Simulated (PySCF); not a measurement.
Run record: geometry optimisation, `[O+]#[C-]->[W](<-[C-]#[O+])(<-[C-]#[O+])(<-[C-]#[O+])(<-[C-]#[O+])<-[C-]#[O+]` (W(CO)6).

Computed with PBE0-D3(BJ)/def2-SVP geometry optimisation, gas phase, def2 core potentials past Kr (PySCF 2.14.0). Start geometry: GFN2-xTB. A driver script takes a list of jobs; this job's settings line and coordinates (Å) are shown.

Input:
```
{"job": {"xc": "PBE0", "basis": "def2-SVP", "d3": "d3bj", "grid": 1, "maxiter": 30, "shake": 0.03, "kind": "geom"}, "charge": 0, "multiplicity": 1}
W      0.061730    -0.077160     0.012250
C     -0.027310    -0.016710     2.003520
O     -0.078710    -0.011510     3.120960
C      0.109490     0.010360    -2.021220
O      0.007440    -0.012110    -3.178930
C      1.999270     0.022910    -0.001240
O      3.176500     0.007520     0.008260
C     -1.963570     0.007180    -0.022930
O     -3.152110     0.001310     0.046090
C     -0.017730     2.002610     0.033030
O     -0.043900     3.137830     0.032020
C      0.028220    -2.007730     0.018730
O     -0.068680    -3.116640    -0.028340
```

Output:
```
step   0  E = -745.93020261  max force = 0.122604
step   1  E = -745.96340864  max force = 0.025548
step   2  E = -745.96498391  max force = 0.011963
step   3  E = -745.96556851  max force = 0.006099
step   4  E = -745.96576063  max force = 0.002925
step   5  E = -745.96579868  max force = 0.000568
step   6  E = -745.96581711  max force = 0.000522
step   7  E = -745.96581877  max force = 0.000371
optimisation converged
```

Energies in Eh; «max force» is the largest Cartesian gradient component in Eh/bohr.

**Question.** Give the first gradient maximum in eV/Å.

**Answer.** With 1 Eh/bohr = 51.422 eV/Å, 6.305 eV/Å.

**Question.** How much energy does the optimisation release, in eV?

**Answer.** E(step 0) − E(last step) = 0.035616 Eh, which is 0.969 eV.

In short: final energy -745.96582 Eh after 7 steps; dipole 0.01 D.

**Question.** Give the final coordinates.

**Answer.** 0.089 Å rms from the input after alignment:
```
atom  x, y, z in Å
W1     0.0029   -0.0042    0.0018
C2    -0.0161   -0.0150    2.0741
O3    -0.0304   -0.0209    3.2159
C4     0.0196    0.0075   -2.0703
O5     0.0295    0.0152   -3.2121
C6     2.0754    0.0020    0.0203
O7     3.2172    0.0053    0.0312
C8    -2.0692   -0.0097   -0.0178
O9    -3.2110   -0.0139   -0.0311
C10    0.0024    2.0678    0.0120
O11   -0.0001    3.2096    0.0177
C12    0.0043   -2.0770   -0.0077
O13    0.0061   -3.2187   -0.0118
```

Hardware: an Arm Neoverse V2 with one thread, shared host with 32 logical CPUs at a one-minute load of 13. Cost: 3.6 min, 0.95 GiB resident at most.
Labels such as C1 count atoms from 1, the log's own numbers from 0.
